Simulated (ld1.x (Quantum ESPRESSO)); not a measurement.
## At: PAW pseudisation with PBE, scalar-relativistic reference atom.

The input file (ld1.x (Quantum ESPRESSO) 7.5):

```
&input
   title='At', zed=85., rel=1, dft='PBE', iswitch=3,
   config='[Xe] 4f14 5d10 6s2 6p3',
   nld=2, rlderiv=2.55, eminld=-5.0, emaxld=5.0, deld=0.02
 /
 &inputp
   pseudotype=3, lpaw=.true., tm=.true., lloc=-1, rcloc=1.70,
   nlcc=.true., rcore=1.45,
   which_augfun='BESSEL', rmatch_augfun=1.20,
   file_pseudopw='At.UPF', file_wfcaegen='ae.wfc', file_wfcncgen='nc.wfc', file_beta='beta', file_chi='chi', file_wfcusgen='us.wfc'
 /
4
6S  1  0   2.00   0.00  1.30  1.55  0.0
6S  1  0   0.00  -0.80  1.30  1.55  0.0
6P  2  1   3.00   0.00  2.15  2.35  0.0
6P  2  1   0.00   0.80  2.15  2.35  0.0
 &test
   configts(1)='6s2 6p3'
 /
```

Command:

```bash
ld1.x < At.in > At.out
```

The program printed (shortened: banner, matrices, multipoles, cross overlaps and the repeated all-electron block are left out):

```
[... start of the log left out ...]
     s(5P/5P) =  1.000000  <r> =   0.8947  <r2> =    0.9003  r(max) =   0.8248
     s(4D/4D) =  1.000000  <r> =   0.4064  <r2> =    0.1903  r(max) =   0.3706
     s(4F/4F) =  1.000000  <r> =   0.4177  <r2> =    0.2071  r(max) =   0.3270
     s(5D/5D) =  1.000000  <r> =   1.1176  <r2> =    1.4315  r(max) =   0.9703
     s(6S/6S) =  1.000000  <r> =   1.8842  <r2> =    3.9733  r(max) =   1.6818
     s(6P/6P) =  1.000000  <r> =   2.3553  <r2> =    6.2361  r(max) =   2.0800

     ------------------------ End of All-electron run ------------------------

     --------------------- Generating PAW atomic setup --------------------

      Generating local potential from pseudized AE potential:
      Matching radius rcloc =   1.7000

      Local pseudo, rcloc= 1.703 Estimated cut-off energy=     8.26 Ry

      Computing core charge for nlcc:

       r > 1.47 : true rho core
       r < 1.47 : rho core = a sin(br)/r    a=  10.00  b=   1.82

      Integrated core pseudo-charge :  10.60
      Wfc-us  6S rcutus= 1.541  Estimated cut-off energy=    17.64 Ry
      Wfc-us  6S rcutus= 1.541  Estimated cut-off energy=    19.88 Ry
      Wfc-us  6P rcutus= 2.357  Estimated cut-off energy=    13.97 Ry
      Wfc-us  6P rcutus= 2.357  Estimated cut-off energy=    21.53 Ry

     Required augmentation: BESSEL   radius:    1.200000
     Suggested rho cutoff for augmentation:  37.84 Ry

 %%%%%%%%%%%%%%%%%%%%%%%%%%%%%%%%%%%%%%%%%%%%%%%%%%%%%%%%%%%%%%%%%%%%%%%%%%%%%%
     Error in routine new_paw_hamiltonian (1):
     negative rho
 %%%%%%%%%%%%%%%%%%%%%%%%%%%%%%%%%%%%%%%%%%%%%%%%%%%%%%%%%%%%%%%%%%%%%%%%%%%%%%

     stopping ...
```

The run stopped because the spherical valence density built from the smooth waves and the augmentation charge turned negative at some radius.

The run took about 0.65 s on one core of a shared server CPU.
